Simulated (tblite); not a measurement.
Compound: C7H5BF2O.
SMILES with atom numbers: `[O:1]=[c:2]1[cH:3][cH:4][cH:5][cH:6][cH:7][c:8]1[B:9]([F:10])[F:11]` (hydrogens: H12 on C3; H13 on C4; H14 on C5; H15 on C6; H16 on C7)

Computed with GFN2-xTB (tblite), gas phase: L-BFGS steps from a force-field or distance-geometry start until the largest atomic force falls under 0.01 eV/Å.

Step 16: E = -879.4742 eV
```
atom  x, y, z in Å  |  force x, y, z in eV/Å
O1      1.0562   -2.4574   -0.0150   -0.094   0.083  -0.001
C2      0.4213   -1.4157   -0.0673   -0.125   0.158  -0.190
C3     -1.0539   -1.4865   -0.0410    0.072  -0.065   0.209
C4     -2.0189   -0.5584    0.1512    0.105   0.118   0.102
C5     -1.8832    0.8552    0.1179    0.064   0.014   0.097
C6     -0.7687    1.5507   -0.2361   -0.075   0.083  -0.054
C7      0.5663    1.1045   -0.4115   -0.109  -0.017  -0.046
C8      1.1327   -0.1230   -0.1978    0.010   0.082   0.220
B9      2.6716   -0.0746    0.1421   -0.047  -0.001   0.117
F10     3.4007    1.0068   -0.1052   -0.097  -0.100  -0.148
F11     3.2821   -0.9251    0.9326   -0.039  -0.074  -0.127
H12    -1.3927   -2.5138   -0.0339    0.106  -0.164   0.023
H13    -3.0277   -0.9142    0.3571    0.177   0.006  -0.181
H14    -2.7721    1.4236    0.3827    0.124  -0.071  -0.195
H15    -0.8714    2.6229   -0.3271   -0.092   0.090   0.027
H16     1.2500    1.9140   -0.6600    0.018  -0.142   0.148
```

Step 17: E = -879.4888 eV
```
atom  x, y, z in Å  |  force x, y, z in eV/Å
O1      1.0541   -2.4601   -0.0251   -0.165   0.135  -0.058
C2      0.4144   -1.4196   -0.0769    0.041   0.202  -0.026
C3     -1.0563   -1.4853   -0.0256    0.086  -0.065   0.120
C4     -2.0237   -0.5555    0.1457    0.184  -0.016   0.109
C5     -1.8885    0.8542    0.1026    0.104   0.066   0.057
C6     -0.7682    1.5513   -0.2256   -0.022   0.082  -0.110
C7      0.5670    1.1078   -0.3944   -0.020  -0.075  -0.009
C8      1.1260   -0.1248   -0.1930    0.125   0.057   0.165
B9      2.6725   -0.0766    0.1326   -0.124   0.031   0.101
F10     3.3942    1.0068   -0.1274   -0.090  -0.101  -0.153
F11     3.2958   -0.9178    0.9206   -0.035  -0.122  -0.103
H12    -1.3874   -2.5121   -0.0021    0.029  -0.242   0.032
H13    -3.0273   -0.9171    0.3523    0.085   0.013  -0.159
H14    -2.7813    1.4214    0.3393    0.027  -0.002  -0.134
H15    -0.8627    2.6218   -0.3112   -0.148   0.189   0.022
H16     1.2637    1.9144   -0.6231   -0.076  -0.153   0.146
```

Step 18: E = -879.5051 eV
```
atom  x, y, z in Å  |  force x, y, z in eV/Å
O1      1.0482   -2.4614   -0.0383   -0.170   0.147  -0.127
C2      0.4072   -1.4205   -0.0883    0.173   0.170   0.186
C3     -1.0582   -1.4856   -0.0054    0.082  -0.089   0.007
C4     -2.0259   -0.5529    0.1414    0.213  -0.111   0.102
C5     -1.8923    0.8547    0.0852    0.066   0.053   0.016
C6     -0.7682    1.5535   -0.2157    0.070   0.138  -0.155
C7      0.5673    1.1104   -0.3746    0.068  -0.135   0.062
C8      1.1210   -0.1264   -0.1848    0.144   0.066   0.072
B9      2.6723   -0.0781    0.1237   -0.175   0.043   0.070
F10     3.3856    1.0051   -0.1566   -0.057  -0.078  -0.150
F11     3.3117   -0.9113    0.9044   -0.019  -0.174  -0.062
H12    -1.3811   -2.5147    0.0364   -0.012  -0.215   0.042
H13    -3.0254   -0.9199    0.3438   -0.012   0.027  -0.118
H14    -2.7922    1.4191    0.2853   -0.043   0.049  -0.069
H15    -0.8552    2.6244   -0.2915   -0.185   0.221   0.003
H16     1.2775    1.9124   -0.5763   -0.141  -0.112   0.120
```

Step 19: E = -879.5230 eV
```
atom  x, y, z in Å  |  force x, y, z in eV/Å
O1      1.0400   -2.4604   -0.0569   -0.093   0.106  -0.182
C2      0.4009   -1.4174   -0.0975    0.226   0.052   0.368
C3     -1.0585   -1.4881    0.0187    0.033  -0.050  -0.078
C4     -2.0256   -0.5511    0.1378    0.199  -0.194   0.081
C5     -1.8963    0.8557    0.0640    0.108   0.080  -0.053
C6     -0.7665    1.5594   -0.2059    0.037   0.082  -0.139
C7      0.5691    1.1119   -0.3483    0.070  -0.058   0.123
C8      1.1177   -0.1267   -0.1734    0.098   0.003  -0.004
B9      2.6697   -0.0802    0.1143   -0.131   0.039   0.046
F10     3.3723    1.0015   -0.1951   -0.004  -0.068  -0.126
F11     3.3291   -0.9072    0.8834   -0.013  -0.188  -0.039
H12    -1.3730   -2.5210    0.0835   -0.023  -0.118   0.041
H13    -3.0233   -0.9231    0.3316   -0.079   0.054  -0.074
H14    -2.8058    1.4170    0.2193   -0.061   0.062  -0.012
H15    -0.8499    2.6312   -0.2685   -0.191   0.220  -0.032
H16     1.2924    1.9073   -0.5183   -0.176  -0.024   0.079
```

Q: Estimate the geometry and energy of step 20. (The exact step hangs on the optimiser's Hessian estimate; all steps are aligned on step 19, rigid shifts and turns removed.)

A: E = -879.5385 eV, largest force 0.455 eV/Å
```
atom  x, y, z in Å  |  force x, y, z in eV/Å
O1      1.0332   -2.4567   -0.0766    0.035   0.015  -0.191
C2      0.3980   -1.4115   -0.0979    0.180  -0.095   0.407
C3     -1.0568   -1.4913    0.0389    0.015  -0.057  -0.083
C4     -2.0212   -0.5519    0.1371    0.081  -0.095   0.042
C5     -1.8957    0.8583    0.0461   -0.023  -0.038  -0.071
C6     -0.7654    1.5667   -0.1997    0.070   0.138  -0.114
C7      0.5705    1.1142   -0.3234    0.032  -0.034   0.167
C8      1.1154   -0.1261   -0.1605   -0.014   0.023  -0.033
B9      2.6636   -0.0827    0.1088   -0.020   0.011   0.012
F10     3.3574    0.9942   -0.2314    0.072  -0.033  -0.099
F11     3.3411   -0.9081    0.8625   -0.004  -0.187  -0.013
H12    -1.3633   -2.5284    0.1235   -0.018   0.004   0.021
H13    -3.0212   -0.9250    0.3178   -0.082   0.086  -0.040
H14    -2.8160    1.4150    0.1626   -0.006   0.027   0.024
H15    -0.8510    2.6416   -0.2514   -0.159   0.123  -0.066
H16     1.3039    1.9006   -0.4676   -0.157   0.112   0.036
```

The energy changes by -0.0155 eV. The first-order estimate −F·Δx gives -0.0222 eV and the mean of the old and new forces, exact on a quadratic surface, -0.0155 eV. The step makes an angle of 76° with the force vector and moves no atom by more than 0.058 Å.

What follows is the cost of the whole relaxation. On an Arm Neoverse V1 with one thread, no GPU, shared host with 32 logical CPUs at a one-minute load of 14, this took 0.77 s wall.
